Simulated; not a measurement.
Values are calculated unless marked as measured or tabulated.
Po V, 80 electrons, occupied as [Hg].

Level of theory: Dirac Kohn-Sham, PBE, spin-unpolarised, spherical densities, point nucleus (a radial shooting solver on a logarithmic mesh with Libxc functionals).

Energy parts (eV):
part                       energy
total                  -605304.89
kinetic                 711515.06
electron-nucleus      -1534452.78
Hartree                 228678.39
exchange-correlation    -11045.56

Orbitals (lengths in bohr, moments of r in powers of bohr; r(max) is where P^2 peaks; r(90%) holds 90 % of the orbital's charge):
orbital  occ.  eigenvalue (eV)  r(90%)    r(max)       <r^4>  small-component weight
1s1/2       2        -93155.96  0.0285  0.009468   3.131e-07                1.03e-01
2s1/2       2        -16830.55   0.102   0.05545  0.00004441                2.40e-02
2p1/2       2        -16176.63  0.0887   0.04041  0.00002605                2.40e-02
2p3/2       4        -13719.55   0.101   0.04836  0.00004326                2.10e-02
3s1/2       2        -4115.189   0.248    0.1561    0.001597                8.09e-03
3p1/2       2        -3820.033   0.239    0.1452    0.001378                8.04e-03
3p3/2       4        -3267.969   0.263    0.1612    0.002000                7.15e-03
3d3/2       4        -2787.284   0.237    0.1250    0.001301                7.04e-03
3d5/2       6        -2670.750   0.243    0.1293    0.001452                6.80e-03
4s1/2       2        -988.4580   0.530    0.3500     0.03440                2.82e-03
4p1/2       2        -859.6267   0.538    0.3472     0.03603                2.72e-03
4p3/2       4        -722.6588   0.587    0.3793     0.05122                2.38e-03
4d3/2       4        -513.8835   0.607    0.3696     0.05784                2.17e-03
4d5/2       6        -488.3330   0.623    0.3793     0.06412                2.09e-03
4f5/2       6        -216.8333   0.672    0.3325     0.08900                1.73e-03
4f7/2       8        -210.8534   0.681    0.3369     0.09402                1.70e-03
5s1/2       2        -212.0970    1.15    0.7539      0.7689                7.90e-04
5p1/2       2        -166.7657    1.23    0.7868       1.007                7.02e-04
5p3/2       4        -139.5721    1.36    0.8620       1.483                5.93e-04
5d3/2       4         -75.5276    1.69    0.9799       3.470                4.10e-04
5d5/2       6         -72.0025    1.74     1.008       3.932                3.87e-04
6s1/2       2         -53.8099    2.68     1.721       22.28                1.65e-04

The highest occupied level is 6s1/2 at -53.810 eV. The density falls to 0.001 e/bohr^3 at r = 3.28 bohr.

The calculation behind this took 0.19 s of wall time on one thread (processor not recorded).
